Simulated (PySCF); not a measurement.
Species: C4H11N2OSi (doublet state).
Numbering: `[CH3:1][C:2](=[O:3])[N:4][SiH2:5][N:6]([CH3:7])[CH3:8]` (hydrogens: H9, H10, H11 on C1; H12, H13 on Si5; H14, H15, H16 on C7; H17, H18, H19 on C8)

Structure used (GFN2-xTB), in Å, numbered top down from 1:
```
atom  x, y, z in Å
C1     3.238    0.056   -0.293
C2     2.263   -1.014    0.303
O3     2.754   -2.055    0.688
N4     1.026   -0.634    0.288
Si5    0.121    0.735   -0.098
N6    -1.473    0.066   -0.312
C7    -2.562    0.930   -0.639
C8    -1.854   -1.149    0.340
H9     3.002    0.182   -1.344
H10    4.252   -0.311   -0.168
H11    3.093    0.994    0.231
H12    0.163    1.697    1.017
H13    0.375    1.444   -1.360
H14   -3.303    0.390   -1.235
H15   -2.196    1.779   -1.209
H16   -3.067    1.307    0.259
H17   -2.207   -0.974    1.363
H18   -0.980   -1.796    0.394
H19   -2.657   -1.636   -0.218
```

The hyperfine couplings belong to this conformer and change with its torsions.

Computed with UKS B3LYP, pcH-1 on C H N O Si, non-relativistic, mean-field spin-orbit, GIAO (PySCF). The structure is a single GFN2-xTB conformer in the gas phase; no vibrational or solvent corrections. The geometry wasn't refined by DFT: couplings that depend on bond lengths, twists or pyramidal angles can differ widely from those at the functional's own minimum. Stability of the SCF solution: not tested.

(1) The isotropic 13C couplings are +88.4, -48.6, -5.7, +4.7 MHz. Assign them to C1; C2; C7; C8.

(2) The isotropic 14N couplings are +29.0, +3.2 MHz. Assign them to N4; N6.

## Answers

(1) 
```tsv
site	a_iso (MHz)	ρ(0) (bohr⁻³)	position	distance from N4 (Å)	spin population	largest |T| (MHz)
C1	+88.4	+0.0787	2 bonds from N4	2.39	+0.14	29.6
C2	-48.6	-0.0432	1 bond from N4	1.29	-0.02	10.7
C7	-5.7	-0.0050	3 bonds from N4	4.02	-0.01	0.9
C8	+4.7	+0.0041	3 bonds from N4	2.93	+0.01	4.7
```

(2) 
```csv
site,a_iso (MHz),ρ(0) (bohr⁻³),position,distance from N4 (Å),spin population,largest |T| (MHz)
N4,+29.0,+0.0894,largest spin population,0.00,+0.62,56.1
N6,+3.2,+0.0097,2 bonds from N4,2.66,+0.15,14.6
```

ρ(0) is the spin density at the nucleus and T the dipolar tensor; a_iso includes a spin–orbit part; entries for several nuclei are means. The Mulliken spin populations are largest on N4 (+0.62), N6 (+0.15), C1 (+0.14) and O3 (+0.08).

β density exceeds α density at some nuclei, such as C2 (-0.0432), Si5 (-0.0187) and C7 (-0.0050), spin density in bohr⁻³. In a single determinant that takes different orbitals for the two spins, that is spin polarisation.

Nuclei that the bonding pattern makes equivalent are averaged, as if the motion that swaps them (rotation, inversion, ring flip) were fast. C7 and C8, with what hangs on them, aren't averaged: N6 is flat or nearly so (angle sum 355°), and its turn about the short N6–Si5 bond (1.74 Å) is taken as slow. The three 1H nuclei of mean +0.3 MHz run from -11.8 to 24.1 MHz in the frozen geometry. The three 1H nuclei of mean +16.7 MHz run from 0.5 to 30.8 MHz in the frozen geometry. The 1H value of +16.5 MHz is a mean of couplings from 11.6 to 21.4 MHz in this one geometry, not an average over conformers.

Hardware: an Arm Neoverse V1 with one thread, no GPU, shared host. Cost: 2.8 min wall (grids of density and orbitals included), 1.1 GiB resident at most.
